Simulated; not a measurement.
Reactions of C3H6O, SMILES `CC1CO1`.

Calculated with an electronic-structure code (gas phase, PBE0-D4/def2-TZVP geometries, no zero-point term in ΔE). CCSD(T)/CBS is the MP2 limit (def2-TZVPP, def2-QZVPP) plus CCSD(T) − MP2 in def2-TZVPP, frozen cores. This one scheme is used for every species. For Se outer-core shells are correlated without core-valence functions, which leaves a few kJ/mol of doubt a bond. Scalar relativity is left out up to krypton. One conformer a species, not always the lowest.

Task: Order these by ΔE at CCSD(T)/CBS, lowest first. (Best estimate.)
A. `CC1CO1` + `N[SiH](N)S` → `C[Si](N)(N)S` + `C1CO1`
B. `CC1CO1` + H₂Se → `[SeH]C1CO1` + CH₄
C. `CC1CO1` + `OC1=NC1` → `COC1=NC1` + `C1CO1`

Result: A (-28.6 kJ/mol), B (+15.5 kJ/mol), C (+58.2 kJ/mol).

Largest T1 diagnostic: 0.013, for `OC1=NC1`.

Wall-clock times of runs on species here: PBE0-D4/def2-TZVP vibrational analysis (9 runs), 1.7 s to 4.3 min each. They ran on 2 to 4 threads of various AMD EPYC and Arm Neoverse processors (where recorded). Some shared hosts; development build.
